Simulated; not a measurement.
Values are calculated unless marked as measured or tabulated.
Neutral tennessine, 117 electrons, occupied as [Rn] 5f14 6d10 7s2 7p4.5 7d0.5 (fractional occupations, a model configuration).

Level of theory: Dirac Kohn-Sham, PBE, spin-unpolarised, spherical densities, finite nucleus; open shells fill j = l - 1/2 first; Fermi nuclear charge, rms radius 6.13 fm (estimated from 0.836 A^(1/3) + 0.57 fm) (a radial shooting solver on a logarithmic mesh with Libxc functionals).

Energy parts (eV):
total: -1456533.97
kinetic: 2198593.19
electron-nucleus: -4143267.58
Hartree: 509120.87
exchange-correlation: -20980.45

Orbitals (lengths in bohr, moments of r in powers of bohr; <r^-3> diverges for s and p1/2; r(max) is where P^2 peaks):
orbital  occ.  eigenvalue (eV)  <r^-3>    r(max)      <r^4>       <r>
1s1/2       2        -216202.3       -  0.004635  4.665e-08  0.008990
2s1/2       2        -44942.12       -   0.03164  5.387e-06   0.03680
2p1/2       2        -44034.18       -   0.01977  2.684e-06   0.02801
2p3/2       4        -30007.80   88080   0.03280  9.592e-06   0.04237
3s1/2       2        -12178.99       -   0.09198  0.0001971   0.09839
3p1/2       2        -11685.45       -   0.08294  0.0001551   0.09029
3p3/2       4        -8267.176   24490    0.1080  0.0003868    0.1159
3d3/2       4        -7446.196    4451   0.08127  0.0002301   0.09851
3d5/2       6        -6898.451    2836   0.08720  0.0002867    0.1053
4s1/2       2        -3567.891       -    0.2042   0.003684    0.2113
4p1/2       2        -3314.519       -    0.1979   0.003475    0.2060
4p3/2       4        -2325.991    7337    0.2432   0.007554    0.2522
4d3/2       4        -1922.351    1316    0.2292   0.007029    0.2430
4d5/2       6        -1771.306   805.4    0.2404   0.008393    0.2548
4f5/2       6        -1243.621   222.3    0.1952   0.006616    0.2337
4f7/2       8        -1198.538   199.3    0.1999   0.007181    0.2392
5s1/2       2        -976.3419       -    0.4048    0.05160    0.4151
5p1/2       2        -858.5911       -    0.4062    0.05491    0.4191
5p3/2       4        -566.3270    2166    0.4896     0.1167    0.5071
5d3/2       4        -392.3674   356.8    0.5022     0.1475    0.5307
5d5/2       6        -352.4654   213.7    0.5246     0.1768    0.5555
6s1/2       2        -204.6819       -    0.7867     0.7946    0.8250
6p1/2       2        -159.0097       -    0.8168     0.9936    0.8674
5f5/2       6        -144.1959   46.51    0.5516     0.3147    0.6200
5f7/2       8        -135.0510   41.04    0.5631     0.3455    0.6344
6p3/2       4         -90.6981   477.4     1.003      2.427     1.081
6d3/2       4         -35.8287   57.62     1.149      5.844     1.309
6d5/2       6         -29.5970   32.68     1.214      7.689     1.396
7s1/2       2         -25.7579       -     1.686      23.10     1.883
7p1/2       2         -14.2954       -     1.890      46.03     2.194
7p3/2     2.5          -6.3708   46.01     2.549      187.7     3.064
7d3/2     0.5          -0.4193  0.2621     11.15      48330     11.70
7d5/2       0          -0.3942  0.1206     11.78      57400     12.44

The highest occupied level is 7d3/2 at -0.419 eV. The electron density at the nucleus is 5.551e+07 e/bohr^3. Summed over all electrons, <r^2> = 171.3 bohr^2, which gives a Langevin (diamagnetic) susceptibility term of -136 x 10^-6 cm^3/mol. The density falls to 0.001 e/bohr^3 at r = 4.73 bohr.

The calculation behind this took 0.27 s (wall time) on one thread (processor not recorded).
